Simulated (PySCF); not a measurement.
**Cf(54+): ionisation energy**

Cf(54+) [Kr] 4d8 (3F) → Cf(55+) [Kr] 4d7 (4F), as a difference of total energies. All numbers are calculated (PySCF 2.14, scalar relativity by spin-free X2C-1e, in an even-tempered Gaussian basis (18 s from 7.7 bohr⁻², ratio 2.5; 14 p from 10 bohr⁻², ratio 2.5; 8 d from 10 bohr⁻², ratio 2.5; 4 f from 47 bohr⁻², ratio 2.7; 3 g from 70 bohr⁻², ratio 2.7)). Correlated levels: outer shells: [Ar] 3d10 frozen; virtual orbitals above 40 to 60 times the deepest correlated orbital energy dropped. The calculations carry no spin-orbit coupling.

```csv
method,ionisation energy (eV)
UHF,3370.6
LDA,3372.5
PBE,3372.6
PBE0,3372.7
r2SCAN,3373.2
MP2 (outer shells),3371.0
SCS-MP2 (outer shells),3371.0
```

Spin-orbit coupling is strong in these open shells (close to jj coupling). The scalar numbers leave it out and a first-order estimate fails, so it can dominate the gap to the real levels.

Breit and QED terms and the two-electron picture change are absent.

For comparison: 3340 ± 5 eV (theoretical estimate listed by NIST; NIST Atomic Spectra Database, ionization energies).
